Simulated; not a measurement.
`C#C[Se]C` → `C#C[SeH]` + `[CH2]` (triplet)  (formal loss of a carbene)

Isolated molecules relaxed with PBE0-D4/def2-TZVP; ΔE leaves out vibrations. CBS: MP2 limit from def2 TZ/QZ plus the TZ coupled-cluster correction, frozen cores. This one scheme is used for every species. DFT in def2-TZVPP. B3LYP here is the variant with VWN-RPA as its local correlation; programs differ in this. Triplets are unrestricted, without spin–orbit coupling. For Se outer-core shells are correlated without core-valence functions, which leaves a few kJ/mol of doubt a bond. Scalar relativity is left out up to krypton. Each species was taken in one conformer, which may not be the lowest.

```
             level  ΔE (kJ/mol)  difference from CCSD(T)/CBS
         revPBE-D4        438.3                         -5.0
          B3LYP-D4        436.4                         -6.9
        r2SCANh-D4        418.9                        -24.4
            B2PLYP        434.8                         -8.5
RPA@PBE/def2-TZVPP        425.3                        -18.0
     HF/def2-TZVPP        293.8                       -149.5
SCS-MP2/def2-TZVPP        447.9                          4.6
     HF/def2-QZVPP        294.0                       -149.3
     MP2/CBS(def2)        459.7                         16.4
    CCSD/CBS(def2)        430.8                        -12.5
       CCSD(T)/CBS        443.3                            0
```

Largest T1 diagnostic among the species: 0.011.

At CCSD(T), def2-SVP lies −32.6 kJ/mol from the extrapolated value and def2-TZVPP −11.3 kJ/mol. From PBE to PBE0 (25 % exact exchange), in def2-TZVPP and without D4, ΔE moves by −9.5 kJ/mol. Leaving LDA and LC-ωPBE aside and taking each functional with its dispersion term where it has one, the values, not all of them listed here, spread over 35.8 kJ/mol, from r2SCAN0-D4 to ωB97X-V. LDA lies +65.1 kJ/mol from PBE without D4.

CCSD(T)/CBS has its own doubt, a few kJ/mol and more with outer-core shells, so smaller differences from it don't rank the levels.

Wall-clock times of runs on species here (3 to 8 atoms): revPBE-D4/def2-TZVPP single point (3 runs), 0.46 to 2.4 s each; PBE0-D4/def2-TZVPP single point (3 runs), 0.5 to 3.5 s each; B3LYP-D4/def2-TZVPP single point (3 runs), 0.66 to 5.5 s each; wB97X-V/def2-TZVPP single point (3 runs), 0.96 to 9.5 s each; PBE0-D4/def2-TZVP relaxation (3 runs), 2.4 to 24 s each; PBE0-D4/def2-TZVP vibrational analysis (3 runs), 1.9 s to 2.3 min each. They ran on 2 threads of various AMD EPYC and Arm Neoverse processors. The hosts were shared, and the program was a development build.
